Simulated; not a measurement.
# A basis-limit estimate, worked out

An elementary step of CH$_{7}$BF$_{2}$Si, closed shell (CH₃BF₂ ([CH3][B]([F])[F]) + SiH₄ → BSiH₃F₂ ([F][B]([F])[SiH3]) + CH₄; B–C, H–Si broken or loosened, B–Si, C–H formed or tightened). “Start” and “end” are the PBE0-D4/def2-TZVP structures reached by relaxing down either side of its saddle point, with the molecules still in contact.

Program: an electronic-structure code. Basis: def2-TZVPP and def2-QZVPP. Cores are frozen in the correlated methods.

Energies in eV:

| quantity | end | start |
| --- | --- | --- |
| Hartree–Fock, triple zeta (X = 3) | -15093.53285 | -15093.97432 |
| Hartree–Fock, quadruple zeta (X = 4) | -15094.11302 | -15094.55416 |
| MP2 correlation, X = 3 | -24.93693 | -24.88107 |
| MP2 correlation, X = 4 | -27.00888 | -26.94571 |
| CCSD(T) correlation, X = 3 | -27.06319 | -26.97066 |

(1) Work out the step energy at the basis limit: extrapolate Hartree–Fock as E(X) = E∞ + A exp(−7.88 √X) and the MP2 correlation as E(X) = E∞ + B X^−2.97 (the exponents that Neese and Valeev fitted for def2-TZVPP and QZVPP), then add CCSD(T) − MP2 in triple zeta.

T1 diagnostic: at most 0.013.

Results:

(1) Each step is linear, so take the differences first (end − start): Hartree–Fock 0.44147 (X = 3) and 0.44114 (X = 4); MP2 correlation -0.05586 and -0.06317; CCSD(T) correlation -0.09253.
Two points give E∞ = E(4) + w [E(4) − E(3)], with w = 1/(exp(7.88 (2 − √3)) − 1) = 0.1377 for Hartree–Fock and w = 1/((4/3)^2.97 − 1) = 0.7407 for the correlation.
Hartree–Fock: 0.44114 + 0.1377 × (-0.00033) = 0.4411 eV.
MP2 correlation: -0.06317 + 0.7407 × (-0.00731) = -0.0686 eV.
CCSD(T) − MP2: -0.09253 − (-0.05586) = -0.0367 eV.
Sum: 0.4411 + (-0.0686) + (-0.0367) = 0.3358 eV, or 7.74 kcal/mol. Plain CCSD(T) in triple zeta gives 0.3489 eV, so the larger basis shifts the result by -0.0131 eV.

Labels in which every atom is bracketed show which atoms are joined, not bond orders.

For scale, one of the runs: CCSD(T)/def2-TZVPP, 264 basis functions, launched by `dft run in.yaml --threads 8 --pin off --events-out ev --progress --plain --max-ram 19148MiB`. Hardware: 8 CPU threads of an AMD EPYC 7R43, shared host. Wall time 99 s; peak host memory 6.7 GiB.
